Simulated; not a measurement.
Isoelectronic series with 72 electrons, all held in the configuration [Xe] 4f14 5d2 6s2, which need not be the ground one along the series. Calculated with a radial shooting solver on a logarithmic mesh with Libxc functionals: Dirac Kohn-Sham, PBEsol, spin-unpolarised, spherical densities, finite nucleus; open shells are shared between the two j in proportion to 2j + 1; Fermi nuclear charge, rms radius of each element as measured or else 0.836 A^(1/3) + 0.57 fm. Total energies (hartree) and orbital eigenvalues (Ry):

\begin{tabular}{lrrr}
ion & E (hartree) & 5d5/2 & 5d3/2 \\ \hline
Hf & -15091.0437 & -0.18702 & -0.22019 \\
Re3+ & -16707.8061 & -2.76999 & -2.86180 \\
Pt6+ & -18427.5267 & -6.55338 & -6.71869 \\
Tl9+ & -20252.9748 & -11.27535 & -11.53314 \\
Po12+ & -22187.4716 & -16.85310 & -17.22521 \\
Fr15+ & -24234.9113 & -23.24544 & -23.75666 \\
Th18+ & -26400.0796 & -30.42804 & -31.10625 \\
Np21+ & -28688.7955 & -38.38508 & -39.26150 \\
Cm24+ & -31106.1536 & -47.10598 & -48.21538 \\
Es27+ & -33659.9033 & -56.58298 & -57.96389 \\
No30+ & -36357.9115 & -66.81053 & -68.50550 \\
Db33+ & -39209.5979 & -77.78445 & -79.84025 \\
\end{tabular}

Cost: 12 timed runs behind this took 0.21 to 0.25 s of wall time each (median 0.23 s), on one thread (processor not recorded).
